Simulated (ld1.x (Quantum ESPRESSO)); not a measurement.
## hafnium (Hf) PAW: all-electron and pseudo phase curves

ld1.x (Quantum ESPRESSO) 7.5 input, shortened:

```
&input
   title='Hf', zed=72., rel=2, dft='PBE', iswitch=3,
   config='[Xe] 4f14 5d2 6s1.5 6p0.5', rel_dist='average'
 /
 &inputp
   pseudotype=3, lpaw=.true., tm=.true., lloc=-1, rcloc=2.10,
   nlcc=.true., new_core_ps=.true.,
   which_augfun='BESSEL', rmatch_augfun=1.10
 /
6
5S  1  0   2.00   0.00  1.50  1.75  0.0
6S  2  0   1.50   0.00  1.50  1.75  0.0
5P  2  1   6.00   0.00  1.75  2.00  0.0
6P  3  1   0.50   0.00  1.75  2.00  0.0
5D  3  2   2.00   0.00  2.50  2.65  0.0
5D  3  2   0.00   0.90  2.50  2.65  0.0
 &test
   configts(1)='5s2 5p6 5d2 6s1.5 6p0.5'
 /
```

Open shells are filled in proportion to 2j + 1 (rel_dist='average').

The phase is arctan(r·u′/u) with u = r·R(r), unwrapped; energies in Ry, scanned from -7 to 5 Ry. A pole is an energy at which the radial function vanishes at the test radius. The pseudo phase is shifted by a multiple of π to meet the all-electron one at the reference energy, and phase errors are pseudo minus all-electron; the curves can meet again beyond the range given. Levels narrower than the energy grid can be missing from the lists of poles.

Problem. For each channel, where are the poles, and over which energies does the pseudopotential scatter like the atom?

Solution.

```csv
channel,radius (bohr),reference energy (Ry),"poles, all-electron","poles, pseudo",unbroken range about the reference energy with phases within 0.05 rad,phase error 1 Ry above the reference energy (rad)
s,2.91,-0.41,"-4.95, 1.63","-4.95, 1.63",below 4.6,+0.000
p1/2,2.91,-0.15,"-3.04, 2.71","-3.04, 2.41",below 2.8,-0.011
p3/2,2.91,-0.12,"-2.43, 3.18","-2.43, 2.33",below 1.4,-0.047
d3/2,2.91,-0.26,0.26,"0.26, 2.99",below 1.8,-0.000
d5/2,2.91,-0.23,0.34,"0.34, 3.07",below 1.8,-0.000
```

The ghost test of this file was not conclusive.

Phases in the p3/2 channel:

| E (Ry) | all-electron | pseudo |
| --- | --- | --- |
| -7.00 | 1.433 | 1.433 |
| -6.74 | 1.430 | 1.430 |
| -6.48 | 1.427 | 1.427 |
| -6.22 | 1.423 | 1.423 |
| -5.96 | 1.420 | 1.419 |
| -5.70 | 1.416 | 1.415 |
| -5.44 | 1.411 | 1.411 |
| -5.18 | 1.406 | 1.406 |
| -4.92 | 1.401 | 1.400 |
| -4.66 | 1.394 | 1.394 |
| -4.40 | 1.387 | 1.387 |
| -4.14 | 1.379 | 1.378 |
| -3.88 | 1.369 | 1.368 |
| -3.62 | 1.356 | 1.355 |
| -3.36 | 1.339 | 1.338 |
| -3.10 | 1.310 | 1.309 |
| -2.84 | 1.241 | 1.240 |
| -2.58 | -0.002 | -0.006 |
| -2.32 | -1.673 | -1.674 |
| -2.06 | -1.753 | -1.754 |
| -1.80 | -1.792 | -1.792 |
| -1.54 | -1.823 | -1.824 |
| -1.28 | -1.856 | -1.857 |
| -1.02 | -1.895 | -1.895 |
| -0.76 | -1.943 | -1.944 |
| -0.50 | -2.010 | -2.011 |
| -0.24 | -2.110 | -2.110 |
| 0.02 | -2.274 | -2.275 |
| 0.28 | -2.573 | -2.578 |
| 0.54 | -3.109 | -3.133 |
| 0.80 | -3.726 | -3.771 |
| 1.06 | -4.117 | -4.165 |
| 1.32 | -4.327 | -4.376 |
| 1.58 | -4.449 | -4.502 |
| 1.84 | -4.528 | -4.588 |
| 2.10 | -4.583 | -4.656 |
| 2.36 | -4.625 | -4.719 |
| 2.62 | -4.658 | -4.790 |
| 2.88 | -4.685 | -4.893 |
| 3.14 | -4.709 | -5.119 |
| 3.40 | -4.731 | -6.062 |
| 3.66 | -4.751 | -7.276 |
| 3.92 | -4.771 | -7.555 |
| 4.18 | -4.790 | -7.659 |
| 4.44 | -4.812 | -7.716 |
| 4.70 | -4.835 | -7.753 |
| 4.96 | -4.861 | -7.779 |

Timing: the run behind this took 2.9 s of wall time on one thread (processor not recorded).
